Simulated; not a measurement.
All-electron atom: Nb II in [Kr] 4d2 4f2 (not the ground configuration).

Calculated with a radial shooting solver on a logarithmic mesh with Libxc functionals: Dirac Kohn-Sham, PBE, spin-unpolarised, spherical densities, finite nucleus; open shells fill j = l - 1/2 first; Fermi nuclear charge, rms radius 4.324 fm.

Energy parts (eV):
total: -103916.971
kinetic: 107569.578
electron-nucleus: -250156.569
Hartree: 41886.162
exchange-correlation: -3216.141

Orbitals (lengths in bohr, moments of r in powers of bohr; <r^-3> diverges for s and p1/2; r(max) is where P^2 peaks):
| orbital | occ. | eigenvalue (eV) | <r^2> | r(max) | <r^-3> | <1/r> | small-component weight |
|---|---|---|---|---|---|---|---|
| 1s1/2 | 2 | -18820.75 | 0.001757 | 0.02349 | - | 42.40 | 2.23e-02 |
| 2s1/2 | 2 | -2650.683 | 0.02938 | 0.1333 | - | 9.626 | 4.56e-03 |
| 2p1/2 | 2 | -2434.318 | 0.02224 | 0.1039 | - | 9.600 | 4.56e-03 |
| 2p3/2 | 4 | -2338.542 | 0.02361 | 0.1076 | 2210 | 9.164 | 4.42e-03 |
| 3s1/2 | 2 | -460.0957 | 0.2250 | 0.3957 | - | 3.276 | 1.20e-03 |
| 3p1/2 | 2 | -378.6363 | 0.2242 | 0.3832 | - | 3.172 | 1.15e-03 |
| 3p3/2 | 4 | -363.1161 | 0.2348 | 0.3924 | 362.8 | 3.068 | 1.11e-03 |
| 3d3/2 | 4 | -219.3244 | 0.2239 | 0.3329 | 52.21 | 2.872 | 9.93e-04 |
| 3d5/2 | 6 | -216.4340 | 0.2274 | 0.3356 | 49.89 | 2.845 | 9.82e-04 |
| 4s1/2 | 2 | -78.9124 | 1.489 | 1.029 | - | 1.187 | 2.66e-04 |
| 4p1/2 | 2 | -56.1239 | 1.798 | 1.100 | - | 1.072 | 2.24e-04 |
| 4p3/2 | 4 | -53.9339 | 1.879 | 1.124 | 51.36 | 1.043 | 2.16e-04 |
| 4d3/2 | 2 | -20.8682 | 3.515 | 1.393 | 4.261 | 0.7625 | 1.24e-04 |
| 4d5/2 | 0 | -20.6385 | 3.566 | 1.403 | 4.062 | 0.7565 | 1.22e-04 |
| 5s1/2 | 0 | -16.3282 | 9.661 | 2.618 | - | 0.4454 | 5.22e-05 |
| 5p1/2 | 0 | -11.4052 | 13.85 | 3.059 | - | 0.3702 | 3.75e-05 |
| 5p3/2 | 0 | -11.1198 | 14.42 | 3.125 | 6.703 | 0.3619 | 3.61e-05 |
| 4f5/2 | 2 | -3.1532 | 45.73 | 5.655 | 0.01513 | 0.1876 | 7.85e-06 |
| 4f7/2 | 0 | -3.1529 | 45.74 | 5.656 | 0.01510 | 0.1876 | 7.84e-06 |

The highest occupied level is 4f5/2 at -3.153 eV. The configuration is held as typed, so some empty levels lie below it. The electron density at the nucleus is 8.25e+04 e/bohr^3.

The run behind this took 0.15 s of wall time on one thread (processor not recorded).
